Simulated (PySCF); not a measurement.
Isomers of C6H13NOSi, mass 143.077 u with the commonest isotopes. Theory: PBE0/pcSseg-1 in PySCF (dipole) on a GFN2-xTB geometry, gas phase. One conformer each, none proved a minimum here; rigid rotors.

Task: Order these by rotational constant A, largest first.
A. `[CH3:1][CH2:2][NH:3][C:4](=[O:5])[C@@H:6]1[CH2:7][CH2:8][SiH2:9]1` with C1–C2–N3–C4 110°, C2–N3–C4–O5 8°, N3–C4–C6–C7 -162°, C4–C6–C7–C8 -125°, C6–C7–C8–Si9 10°, C7–C8–Si9–C6 -8°, C4–C6–Si9–C8 125°
B. `[CH2:1]=[CH:2]/[C:3]([CH3:4])=[N:5]\[C@H:6]([SiH3:7])[CH2:8][OH:9]` with C1–C2–C3–C4 -6°, C3–N5–C6–Si7 -87°, N5–C6–C8–O9 -64°, C6–C8–O9–H 54°
C. `[CH3:1][C:2](=[O:3])[C@H:4]1[CH2:5][CH2:6][N:7]([SiH3:8])[CH2:9]1` with C1–C2–C4–C5 166°, C2–C4–C5–C6 110°, C4–C5–C6–N7 30°, C5–C6–N7–Si8 160°, C6–N7–C9–C4 37°
D. `[CH3:1][C:2]#[C:3][CH2:4][Si@H:5]([NH2:6])[O:7][CH2:8][CH3:9]` with C3–C4–Si5–N6 -57°, C4–Si5–N6–H -176° and 48°, C4–Si5–O7–C8 54°, Si5–O7–C8–C9 65°
E. `[CH2:1]=[CH:2]/[C:3]([CH3:4])=[N:5]\[C@@H:6]([SiH3:7])[O:8][CH3:9]` with C1–C2–C3–C4 11°, C3–N5–C6–Si7 -94°, N5–C6–O8–C9 76°

Result: D (3341 MHz), C (3000 MHz), A (2822 MHz), E (1709 MHz), B (1664 MHz).

Task: Order these by rotational constant C, smallest first.
A. `[CH2:1]=[CH:2]/[C:3]([CH3:4])=[N:5]\[C@H:6]([SiH3:7])[CH2:8][OH:9]` with C1–C2–C3–C4 -6°, C3–N5–C6–Si7 -87°, N5–C6–C8–O9 -64°, C6–C8–O9–H 54°
B. `[CH3:1][C:2]#[C:3][CH2:4][Si@H:5]([NH2:6])[O:7][CH2:8][CH3:9]` with C3–C4–Si5–N6 -57°, C4–Si5–N6–H -176° and 48°, C4–Si5–O7–C8 54°, Si5–O7–C8–C9 65°
C. `[CH3:1][C:2](=[O:3])[C@H:4]1[CH2:5][CH2:6][N:7]([SiH3:8])[CH2:9]1` with C1–C2–C4–C5 166°, C2–C4–C5–C6 110°, C4–C5–C6–N7 30°, C5–C6–N7–Si8 160°, C6–N7–C9–C4 37°
D. `[CH2:1]=[CH:2]/[C:3]([CH3:4])=[N:5]\[C@@H:6]([SiH3:7])[O:8][CH3:9]` with C1–C2–C3–C4 11°, C3–N5–C6–Si7 -94°, N5–C6–O8–C9 76°

Result: B (533.9 MHz), C (661.6 MHz), A (686.3 MHz), D (778.7 MHz).

Task: Order these by dipole moment, smallest first.
A. `[CH3:1][C:2](=[O:3])[C@H:4]1[CH2:5][CH2:6][N:7]([SiH3:8])[CH2:9]1` with C1–C2–C4–C5 166°, C2–C4–C5–C6 110°, C4–C5–C6–N7 30°, C5–C6–N7–Si8 160°, C6–N7–C9–C4 37°
B. `[CH2:1]=[CH:2]/[C:3]([CH3:4])=[N:5]\[C@@H:6]([SiH3:7])[O:8][CH3:9]` with C1–C2–C3–C4 11°, C3–N5–C6–Si7 -94°, N5–C6–O8–C9 76°
C. `[CH2:1]=[CH:2]/[C:3]([CH3:4])=[N:5]\[C@H:6]([SiH3:7])[CH2:8][OH:9]` with C1–C2–C3–C4 -6°, C3–N5–C6–Si7 -87°, N5–C6–C8–O9 -64°, C6–C8–O9–H 54°
D. `[CH3:1][CH2:2][NH:3][C:4](=[O:5])[C@@H:6]1[CH2:7][CH2:8][SiH2:9]1` with C1–C2–N3–C4 110°, C2–N3–C4–O5 8°, N3–C4–C6–C7 -162°, C4–C6–C7–C8 -125°, C6–C7–C8–Si9 10°, C7–C8–Si9–C6 -8°, C4–C6–Si9–C8 125°

Result: B (1.40 D), A (2.28 D), C (2.91 D), D (3.38 D).

```tsv
SMILES	point group	Ia (u·Å²)	Ib (u·Å²)	Ic (u·Å²)	κ	μa (D)	μb (D)	μc (D)
C=C/C(C)=N\[C@@H]([SiH3])OC	C1	295.74	530.99	648.96	-0.63	0.95	1.03	0.03
C=C/C(C)=N\[C@H]([SiH3])CO	C1	303.71	583.18	736.35	-0.63	2.55	1.41	0.09
CC(=O)[C@H]1CCN([SiH3])C1	C1	168.46	673.66	763.90	-0.92	0.25	1.52	1.68
CCNC(=O)[C@@H]1CC[SiH2]1	C1	179.08	672.15	761.15	-0.92	0.30	2.29	2.47
CC#CC[Si@H](N)OCC	C1	151.28	914.83	946.51	-0.99	0.26	1.14	0.84
```

Time and hardware: 5 timed runs behind this (PBE0/pcSseg-1 NMR shielding; inputs of 22 atoms) took 54 s to 3 min of wall time each (median 81 s), on one thread of various AMD EPYC and Arm Neoverse processors. The hosts were shared, so the times are rough.
